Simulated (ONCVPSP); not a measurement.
**PBE ONCV dataset for chromium, scalar-relativistic all-electron reference.**

ONCVPSP 4.0.1 input, shortened (lines: element, Z, core and valence counts, functional; n l f; lmax; l rc ep ncon nbas qcut; lloc lpopt rc5 dvloc0; l nproj debl; icmod fcfact rcfact), PBE, scalar-relativistic:

```
  Cr 24.00    3    4        4      upf
    1    0    2.00
    2    0    2.00
    2    1    6.00
    3    0    2.00
    3    1    6.00
    3    2    5.00
    4    0    1.00
    2
    0    1.45    0.00    4    7   10.50
    1    1.50    0.00    4    9    8.40
    2    1.00    0.00    4    7    9.60
    4    3    0.65    4.00
    0    2    1.30
    1    2    1.20
    2    2    3.60
    0    0.00    0.00
```

In the p channel the program set the typed energies aside and used -1.670, 0.250 Ha.

All-electron outer shells of the reference configuration (PBE, scalar-relativistic, ld1.x):

```csv
shell,level (eV),outermost node (bohr),outermost maximum (bohr)
2p,-560.70,–,0.20
3s,-73.99,0.36,0.78
3p,-45.44,0.33,0.80
4s,-4.01,1.12,2.74
3d,-2.91,–,0.84
```

Problem. Estimate the cutoffs (Ha) at which the residual kinetic energy of the hardest occupied pseudo-wave falls to 1 and 0.1 mHa per electron.

Solution. 156 Ha and 184 Ha.

Problem. What does a ghost test show?

Solution. No bound ghost flagged; no localised positive-energy state flagged.

Problem. Which valence shell sets the plane-wave cutoff?

Solution. 3d: 156 Ha for 1 mHa per electron, against 32 Ha for 3s.

Its largest configuration-test error is +5.3 meV (3s2 3p6 3d4 4s2). 1 of 4 tests not solved or not reliable.

Timing: the ONCVPSP run behind this took 2.8 s on one thread (processor not recorded).
